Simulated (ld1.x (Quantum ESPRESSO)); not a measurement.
# Pseudopotential generation for neptunium (Np): RRKJ, LDA (PZ), scalar-relativistic.

Input for ld1.x (Quantum ESPRESSO) 7.5:

```
&input
   title='Np', zed=93., rel=1, dft='PZ', iswitch=3,
   config='[Rn] 5f4 6d0 7s0 7p0',
   nld=4, rlderiv=3.90, eminld=-7.0, emaxld=5.0, deld=0.02
 /
 &inputp
   pseudotype=2, tm=.false., lloc=0,
   nlcc=.true.,
   file_pseudopw='Np.UPF', file_wfcaegen='ae.wfc', file_wfcncgen='nc.wfc', file_beta='beta', file_chi='chi'
 /
4
6P  2  1   6.00   0.00  2.10  2.10  0.0
6D  3  2   0.00   0.00  3.60  3.60  0.0
5F  4  3   4.00   0.00  1.15  1.15  0.0
6S  1  0   2.00   0.00  2.35  2.35  0.0
 &test
   configts(1)='5f4 6s2 6p6 6d0 7s0 7p0'
 /
```

Command:

```bash
ld1.x < Np.in > Np.out
```

Resulting log (shortened: banner, matrices, multipoles, cross overlaps and the repeated all-electron block are left out):

```
Program LD1 v.7.5
     --------------------------- All-electron run ----------------------------

     Np
     scalar relativistic calculation

     atomic number is 93.00
     dft =PZ   lsd =0 sic =0 latt =0  beta=0.20 tr2=1.0E-14
     Exchange-correlation= PZ
                           (   1   1   0   0   0   0   0)
     mesh =1293 r(mesh) = 101.23054 a.u. xmin = -7.00 dx = 0.01250
     1 Ry =  13.60569312 eV, c = 137.03599908

     n l     nl                  e(Ry)          e(Ha)          e(eV)
     1 0     1S 1( 2.00)     -8758.4844     -4379.2422   -119165.2503
     2 0     2S 1( 2.00)     -1645.9382      -822.9691    -22394.1294
     2 1     2P 1( 6.00)     -1361.9973      -680.9986    -18530.9166
     3 0     3S 1( 2.00)      -418.3645      -209.1822     -5692.1386
     3 1     3P 1( 6.00)      -339.8163      -169.9082     -4623.4368
     4 0     4S 1( 2.00)      -108.5778       -54.2889     -1477.2765
     4 1     4P 1( 6.00)       -82.9431       -41.4716     -1128.4989
     3 2     3D 1(10.00)      -272.9844      -136.4922     -3714.1415
     5 0     5S 1( 2.00)       -25.6662       -12.8331      -349.2060
     5 1     5P 1( 6.00)       -17.6699        -8.8349      -240.4112
     4 2     4D 1(10.00)       -57.6139       -28.8069      -783.8765
     6 0     6S 1( 2.00)        -5.3863        -2.6932       -73.2849
     5 2     5D 1(10.00)        -9.3922        -4.6961      -127.7871
     4 3     4F 1(14.00)       -30.8883       -15.4441      -420.2565
     6 1     6P 1( 6.00)        -3.4464        -1.7232       -46.8903
     5 3     5F 1( 4.00)        -2.0074        -1.0037       -27.3119
     6 2     6D 1( 0.00)        -1.6715        -0.8358       -22.7421
     7 0     7S 1( 0.00)        -1.6418        -0.8209       -22.3377
     7 1     7P 1( 0.00)        -1.1774        -0.5887       -16.0194

     final scf error:  4.6E-15 reached in  37 iterations

     Etot =  -57503.310887 Ry,  -28751.655443 Ha, -782372.401481 eV

     Ekin =   68023.216724 Ry,   34011.608362 Ha,  925503.011982 eV
     Encl = -145802.681417 Ry,  -72901.340709 Ha,-1983746.539872 eV
     Eh   =   21208.973177 Ry,   10604.486589 Ha,  288562.780502 eV
     Exc  =    -932.819370 Ry,    -466.409685 Ha,  -12691.654093 eV

     normalization and overlap integrals

     s(1S/1S) =  1.000000  <r> =   0.0134  <r2> =    0.0003  r(max) =   0.0080
     s(2S/2S) =  1.000000  <r> =   0.0564  <r2> =    0.0038  r(max) =   0.0476
     s(2P/2P) =  1.000000  <r> =   0.0527  <r2> =    0.0034  r(max) =   0.0410
     s(3S/3S) =  1.000000  <r> =   0.1455  <r2> =    0.0243  r(max) =   0.1343
     s(3P/3P) =  1.000000  <r> =   0.1500  <r2> =    0.0261  r(max) =   0.1377
     s(4S/4S) =  1.000000  <r> =   0.3147  <r2> =    0.1117  r(max) =   0.2989
     s(4P/4P) =  1.000000  <r> =   0.3397  <r2> =    0.1310  r(max) =   0.3222
     s(3D/3D) =  1.000000  <r> =   0.1365  <r2> =    0.0218  r(max) =   0.1127
     s(5S/5S) =  1.000000  <r> =   0.6521  <r2> =    0.4753  r(max) =   0.6172
     s(5P/5P) =  1.000000  <r> =   0.7353  <r2> =    0.6068  r(max) =   0.6907
     s(4D/4D) =  1.000000  <r> =   0.3522  <r2> =    0.1427  r(max) =   0.3222
     s(6S/6S) =  1.000000  <r> =   1.4289  <r2> =    2.2775  r(max) =   1.3066
     s(5D/5D) =  1.000000  <r> =   0.8618  <r2> =    0.8433  r(max) =   0.7826
     s(4F/4F) =  1.000000  <r> =   0.3474  <r2> =    0.1411  r(max) =   0.2808
     s(6P/6P) =  1.000000  <r> =   1.7458  <r2> =    3.4131  r(max) =   1.5760
     s(5F/5F) =  1.000000  <r> =   1.3469  <r2> =    2.1965  r(max) =   1.0176
     s(6D/6D) =  1.000000  <r> =   2.4907  <r2> =    7.0031  r(max) =   2.1542
     s(7S/7S) =  1.000000  <r> =   3.1849  <r2> =   11.2473  r(max) =   2.9814
     s(7P/7P) =  1.000000  <r> =   3.9323  <r2> =   17.1971  r(max) =   3.6873

     ------------------------ End of All-electron run ------------------------

     --------------------- Generating NC pseudopotential ---------------------

      Generating local pot.: lloc=0, matching radius rcloc =   2.3500

      Computing core charge for nlcc:

       r > 1.08 : true rho core
       r < 1.08 : rho core = a sin(br)/r    a=  24.48  b=   2.46

      Integrated core pseudo-charge :  14.05

      Wfc   6P  rcut= 2.101  Estimated cut-off energy=       40.83 Ry
      This function has    0 nodes for 0 < r <    2.101

      Wfc   6D  rcut= 3.642  Estimated cut-off energy=       18.06 Ry
      This function has    0 nodes for 0 < r <    3.642

      Wfc   5F  rcut= 1.153  Estimated cut-off energy=      220.13 Ry
      This function has    0 nodes for 0 < r <    1.153

     ------------------- End of pseudopotential generation -------------------

     Computing logarithmic derivative in   3.90075
     Message from routine compute phi:
     negative determinant

      ld=  -0.735317 f2ae  1.446474 faenor  0.638627
     Computing logarithmic derivative in   3.90075
     Computing the partial wave expansion
       no projector for channel:   0
     R is outside the sphere for l=    1 j= 0.00
     R is outside the sphere for l=    2 j= 0.00
     R is outside the sphere for l=    3 j= 0.00

     ---------------------- Testing the pseudopotential ----------------------

     Np
     scalar relativistic calculation

     atomic number is 93.00   valence charge is 15.00
     dft =PZ   lsd =0 sic =0 latt =0  beta=0.20 tr2=1.0E-14
     mesh =1293 r(mesh) = 101.23054 xmin = -7.00 dx = 0.01250

     n l     nl             e AE (Ry)        e PS (Ry)    De AE-PS (Ry)
     4 3     5F   1( 4.00)       -2.00739       -2.00739        0.00000
     1 0     6S   1( 2.00)       -5.38634       -5.38634       -0.00000
     2 1     6P   1( 6.00)       -3.44637       -3.44637        0.00000
     3 2     6D   1( 0.00)       -1.67151       -1.67151        0.00000
     2 0     7S   1( 0.00)       -1.64179       -1.90024        0.25845  !
     3 1     7P   1( 0.00)       -1.17741       -1.20245        0.02505  !

     eps = 3.1E-17  iter =  4

     Etot =  -57503.310887 Ry,  -28751.655443 Ha, -782372.401481 eV
     Etotps =  -147.105767 Ry,     -73.552883 Ha,   -2001.475920 eV

     Ekin =      63.829149 Ry,      31.914575 Ha,     868.439814 eV
     Encl =    -219.082106 Ry,    -109.541053 Ha,   -2980.763903 eV
     Ehrt =      82.575195 Ry,      41.287598 Ha,    1123.492769 eV
     Ecxc =     -44.947264 Ry,     -22.473632 Ha,    -611.538686 eV
     (Ecc =     -27.413534 Ry,     -13.706767 Ha,    -372.980126 eV)
     Epseu=     -29.480741 Ry,     -14.740370 Ha,    -401.105914 eV

     ---------------------- End of pseudopotential test ----------------------
```

Generation and configuration tests took about 6.5 s on one core of a shared server CPU.

Transferability test of the new file with ld1.x, input:

```
&input
   title='Np', zed=93., rel=1, dft='PZ', iswitch=2,
   config='[Rn] 5f4 6d0 7s0 7p0'
 /
 &test
   file_pseudo='Np.UPF', nconf=10,
   configts(1)='5f4 6s2 6p6 6d0 7s0 7p0',
   configts(2)='5f4 6s2 6p6 6d1 7s2 7p0',
   configts(3)='5f4 6s2 6p6 6d1 7s1 7p0',
   configts(4)='5f4 6s2 6p6 6d1 7s0 7p0',
   configts(5)='5f3 6s2 6p6 6d2 7s1 7p0',
   configts(6)='5f5 6s2 6p6 6d1 7s0 7p0',
   configts(7)='5f4 6s2 6p6 6d2 7s1 7p0',
   configts(8)='5f5 6s2 6p6 6d0 7s2 7p0',
   configts(9)='5f4 6s2 6p6 6d0 7s0 7p0', lsdts(9)=1,
   configts(10)='5f4 6s2 6p6 6d1 7s2 7p0', lsdts(10)=1
 /
```

```bash
ld1.x < Np.test.in > Np.test.out
```

Pseudopotential blocks of its output, shortened (energy terms left out; the distinct warnings before each block abridged to one line each):

```
     ---------------------- Testing the pseudopotential ----------------------

     n l     nl             e AE (Ry)        e PS (Ry)    De AE-PS (Ry)
     4 3     5F   1( 4.00)       -2.00739       -2.00739        0.00000
     1 0     6S   1( 2.00)       -5.38634       -5.38634       -0.00000
     2 1     6P   1( 6.00)       -3.44637       -3.44637        0.00000
     3 2     6D   1( 0.00)       -1.67151       -1.67151        0.00000
     2 0     7S   1( 0.00)       -1.64179       -1.90024        0.25845  !
     3 1     7P   1( 0.00)       -1.17741       -1.20245        0.02505  !

     eps = 9.1E-15  iter = 12

     Etot =  -57503.310887 Ry,  -28751.655443 Ha, -782372.401480 eV
     Etotps =  -147.105765 Ry,     -73.552883 Ha,   -2001.475901 eV

     ---------------------- End of pseudopotential test ----------------------

          BEWARE! Errors in PS-KS equations
     Warning: n=1, l=0 expected 0 nodes, found 1
     Warning: n=2, l=0 expected 1 nodes, found 0
     Warning: n=2, l=1 expected 0 nodes, found 1
     ---------------------- Testing the pseudopotential ----------------------

     n l     nl             e AE (Ry)        e PS (Ry)    De AE-PS (Ry)
     4 3     5F   1( 4.00)       -0.32409       -0.00101       -0.32308  !
     1 0     6S   1( 2.00)       -3.68822       -1.10582       -2.58240  !
     2 1     6P   1( 6.00)       -1.77320       -2.69286        0.91966  !
     3 2     6D   1( 1.00)       -0.17785       -0.01069       -0.16715  !
     2 0     7S   1( 2.00)       -0.32921       -0.00001       -0.32920  !
     3 1     7P   1( 0.00)       -0.08909       -0.08909        0.00000

     eps = 2.3E-17  iter = 31

     Etot =  -57506.117056 Ry,  -28753.058528 Ha, -782410.581353 eV
     Etotps =   -45.797105 Ry,     -22.898553 Ha,    -623.101359 eV
     dEtot_ae =      -2.806169 Ry
     dEtot_ps =     101.308660 Ry,   Delta E=    -104.114829 Ry

     ---------------------- End of pseudopotential test ----------------------

          ---------------------- Testing the pseudopotential ----------------------

     n l     nl             e AE (Ry)        e PS (Ry)    De AE-PS (Ry)
     4 3     5F   1( 4.00)       -0.78111       -0.70577       -0.07534  !
     1 0     6S   1( 2.00)       -4.14773       -4.07294       -0.07479  !
     2 1     6P   1( 6.00)       -2.23141       -2.16904       -0.06237  !
     3 2     6D   1( 1.00)       -0.59764       -0.55807       -0.03956  !
     2 0     7S   1( 1.00)       -0.71533       -0.82907        0.11374  !
     3 1     7P   1( 0.00)       -0.40640       -0.38961       -0.01679  !

     eps = 6.2E-15  iter = 12

     Etot =  -57505.599032 Ry,  -28752.799516 Ha, -782403.533288 eV
     Etotps =  -149.547674 Ry,     -74.773837 Ha,   -2034.699764 eV
     dEtot_ae =      -2.288146 Ry
     dEtot_ps =      -2.441909 Ry,   Delta E=       0.153763 Ry

     ---------------------- End of pseudopotential test ----------------------

          ---------------------- Testing the pseudopotential ----------------------

     n l     nl             e AE (Ry)        e PS (Ry)    De AE-PS (Ry)
     4 3     5F   1( 4.00)       -1.30428       -1.31134        0.00706  !
     1 0     6S   1( 2.00)       -4.67481       -4.68173        0.00692  !
     2 1     6P   1( 6.00)       -2.75414       -2.75606        0.00192
     3 2     6D   1( 1.00)       -1.06971       -1.07119        0.00148
     2 0     7S   1( 0.00)       -1.13389       -1.33121        0.19732  !
     3 1     7P   1( 0.00)       -0.75520       -0.76923        0.01403  !

     eps = 6.0E-15  iter = 12

     Etot =  -57504.676126 Ry,  -28752.338063 Ha, -782390.976508 eV
     Etotps =  -148.472429 Ry,     -74.236214 Ha,   -2020.070304 eV
     dEtot_ae =      -1.365239 Ry
     dEtot_ps =      -1.366663 Ry,   Delta E=       0.001424 Ry

     ---------------------- End of pseudopotential test ----------------------

          ---------------------- Testing the pseudopotential ----------------------

     n l     nl             e AE (Ry)        e PS (Ry)    De AE-PS (Ry)
     4 3     5F   1( 3.00)       -1.02927       -0.94276       -0.08651  !
     1 0     6S   1( 2.00)       -4.37149       -4.29906       -0.07244  !
     2 1     6P   1( 6.00)       -2.39937       -2.32286       -0.07651  !
     3 2     6D   1( 2.00)       -0.67262       -0.62270       -0.04992  !
     2 0     7S   1( 1.00)       -0.75627       -0.91160        0.15533  !
     3 1     7P   1( 0.00)       -0.42663       -0.41211       -0.01452  !

     eps = 6.7E-15  iter = 17

     Etot =  -57505.326869 Ry,  -28752.663434 Ha, -782399.830314 eV
     Etotps =  -149.316123 Ry,     -74.658061 Ha,   -2031.549342 eV
     dEtot_ae =      -2.015982 Ry
     dEtot_ps =      -2.210357 Ry,   Delta E=       0.194375 Ry

     ---------------------- End of pseudopotential test ----------------------

          ---------------------- Testing the pseudopotential ----------------------

     n l     nl             e AE (Ry)        e PS (Ry)    De AE-PS (Ry)
     4 3     5F   1( 5.00)       -0.48475       -0.49017        0.00542  !
     1 0     6S   1( 2.00)       -3.85670       -3.85500       -0.00170
     2 1     6P   1( 6.00)       -1.99416       -1.99892        0.00476
     3 2     6D   1( 1.00)       -0.47245       -0.47561        0.00316
     2 0     7S   1( 0.00)       -0.62981       -0.74417        0.11435  !
     3 1     7P   1( 0.00)       -0.35385       -0.35775        0.00390

     eps = 5.4E-15  iter = 16

     Etot =  -57505.557250 Ry,  -28752.778625 Ha, -782402.964816 eV
     Etotps =  -149.357009 Ry,     -74.678505 Ha,   -2032.105634 eV
     dEtot_ae =      -2.246364 Ry
     dEtot_ps =      -2.251244 Ry,   Delta E=       0.004880 Ry

     ---------------------- End of pseudopotential test ----------------------

          ---------------------- Testing the pseudopotential ----------------------

     n l     nl             e AE (Ry)        e PS (Ry)    De AE-PS (Ry)
     4 3     5F   1( 4.00)       -0.26626       -0.21316       -0.05310  !
     1 0     6S   1( 2.00)       -3.62672       -3.57434       -0.05238  !
     2 1     6P   1( 6.00)       -1.71621       -1.66959       -0.04663  !
     3 2     6D   1( 2.00)       -0.14576       -0.11975       -0.02601  !
     2 0     7S   1( 1.00)       -0.30813       -0.39971        0.09157  !
     3 1     7P   1( 0.00)       -0.08217       -0.07461       -0.00756  !

     eps = 6.8E-15  iter = 30

     Etot =  -57505.960068 Ry,  -28752.980034 Ha, -782408.445433 eV
     Etotps =  -149.875186 Ry,     -74.937593 Ha,   -2039.155792 eV
     dEtot_ae =      -2.649182 Ry
     dEtot_ps =      -2.769421 Ry,   Delta E=       0.120239 Ry

     ---------------------- End of pseudopotential test ----------------------

          ---------------------- Testing the pseudopotential ----------------------

     n l     nl             e AE (Ry)        e PS (Ry)    De AE-PS (Ry)
     4 3     5F   1( 5.00)       -0.11353       -0.02388       -0.08966  !
     1 0     6S   1( 2.00)       -3.48553       -3.38533       -0.10020  !
     2 1     6P   1( 6.00)       -1.61796       -1.54250       -0.07546  !
     3 2     6D   1( 0.00)       -0.11937       -0.07486       -0.04451  !
     2 0     7S   1( 2.00)       -0.29524       -0.33967        0.04443  !
     3 1     7P   1( 0.00)       -0.07780       -0.05680       -0.02100  !

     eps = 8.8E-15  iter = 23

     Etot =  -57506.187433 Ry,  -28753.093716 Ha, -782411.538885 eV
     Etotps =  -150.162959 Ry,     -75.081479 Ha,   -2043.071137 eV
     dEtot_ae =      -2.876546 Ry
     dEtot_ps =      -3.057193 Ry,   Delta E=       0.180647 Ry

     ---------------------- End of pseudopotential test ----------------------

          ---------------------- Testing the pseudopotential ----------------------

     n l     nl             e AE (Ry)        e PS (Ry)    De AE-PS (Ry)
     4 3     5F   1( 4.00)       -2.06800       -2.07262        0.00462
     1 0     6S   1( 1.00)       -5.44768       -5.44910        0.00142
     2 1     6P   1( 3.00)       -3.49465       -3.49821        0.00356
     3 2     6D   1( 0.00)       -1.69743       -1.69838        0.00094
     2 0     7S   1( 0.00)       -1.65633       -1.92308        0.26675  !
     3 1     7P   1( 0.00)       -1.18637       -1.21379        0.02742  !
     4 3     5F   2( 0.00)       -1.92012       -1.90745       -0.01267  !
     1 0     6S   2( 1.00)       -5.29944       -5.29047       -0.00897  !
     2 1     6P   2( 3.00)       -3.37916       -3.37232       -0.00684  !
     3 2     6D   2( 0.00)       -1.63584       -1.63408       -0.00176
     2 0     7S   2( 0.00)       -1.62037       -1.86292        0.24256  !
     3 1     7P   2( 0.00)       -1.16266       -1.18376        0.02110  !

     eps = 5.5E-15  iter = 14

     Etot =  -57503.458565 Ry,  -28751.729282 Ha, -782374.410745 eV
     Etotps =  -147.270874 Ry,     -73.635437 Ha,   -2003.722323 eV
     dEtot_ae =      -0.147678 Ry
     dEtot_ps =      -0.165109 Ry,   Delta E=       0.017431 Ry

     ---------------------- End of pseudopotential test ----------------------

          BEWARE! Errors in PS-KS equations
     ---------------------- Testing the pseudopotential ----------------------

     n l     nl             e AE (Ry)        e PS (Ry)    De AE-PS (Ry)
     4 3     5F   1( 4.00)       -0.37719       -0.00007       -0.37712  !
     1 0     6S   1( 1.00)       -3.74363       -0.00000       -3.74363  !
     2 1     6P   1( 3.00)       -1.81978       -0.97027       -0.84951  !
     3 2     6D   1( 1.00)       -0.20205       -0.00002       -0.20204  !
     2 0     7S   1( 1.00)       -0.34476       -0.00003       -0.34473  !
     3 1     7P   1( 0.00)       -0.09519       -0.09519        0.00000
     4 3     5F   2( 0.00)       -0.22713       -0.22713        0.00000
     1 0     6S   2( 1.00)       -3.58840       -0.37555       -3.21285  !
     2 1     6P   2( 3.00)       -1.68989       -1.00528       -0.68461  !
     3 2     6D   2( 0.00)       -0.13717       -0.13717        0.00000
     2 0     7S   2( 1.00)       -0.30288       -0.00008       -0.30279  !
     3 1     7P   2( 0.00)       -0.07860       -0.07860        0.00000

     eps = 4.6E-15  iter = 57

     Etot =  -57506.283382 Ry,  -28753.141691 Ha, -782412.844340 eV
     Etotps =   -35.015370 Ry,     -17.507685 Ha,    -476.408382 eV
     dEtot_ae =      -2.972495 Ry
     dEtot_ps =     112.090395 Ry,   Delta E=    -115.062891 Ry

     ---------------------- End of pseudopotential test ----------------------
```
